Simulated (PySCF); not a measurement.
Isomers of [C6H10P3]- (charge -1), one GFN2-xTB conformer each. Single-point energies are computed at PBE0/pcSseg-1 (PySCF, gas phase, no added dispersion term), electronic only.

```tsv
SMILES	GFN2-xTB relative energy (kcal/mol)
CCc1ppc(CC)[p-]1	2.9
Cc1ppc(C(C)C)[p-]1	2.0
CC(C)(C)c1ppc[p-]1	0.0
```

Conformers: `[CH3:1][CH2:2][c:3]1[p:4][p:5][c:6]([CH2:7][CH3:8])[p-:9]1` (charge -1) with C1–C2–C3–P4 -93°, P5–C6–C7–C8 93°; `[CH3:1][c:2]1[p:3][p:4][c:5]([CH:6]([CH3:7])[CH3:8])[p-:9]1` (charge -1) with P4–C5–C6–C7 -117°.

What does PBE0/pcSseg-1 give for the same structures?

| SMILES | PBE0/pcSseg-1 E (Eh) | PBE0/pcSseg-1 (kcal/mol) | GFN2-xTB (kcal/mol) | point group |
| --- | --- | --- | --- | --- |
| CCc1ppc(CC)[p-]1 | -1258.03980 | 0.0 | 2.9 | Cs |
| CC(C)(C)c1ppc[p-]1 | -1258.03972 | 0.1 | 0.0 | Cs |
| Cc1ppc(C(C)C)[p-]1 | -1258.03924 | 0.4 | 2.0 | – |

GFN2-xTB puts CC(C)(C)c1ppc[p-]1 lowest instead; measured from each level's own lowest isomer, the values differ by up to 2.9 kcal/mol (CCc1ppc(CC)[p-]1: 2.9 against 0.0). Neighbours under 5.0 kcal/mol apart (CCc1ppc(CC)[p-]1 and CC(C)(C)c1ppc[p-]1; CC(C)(C)c1ppc[p-]1 and Cc1ppc(C(C)C)[p-]1) can change places with a better method, another conformer or zero-point energy.

Cost: 3 timed runs behind this (PBE0/pcSseg-1 NMR shielding; inputs of 19 atoms) took 40 s to 2.4 min of wall time each, on one thread (processor not recorded).
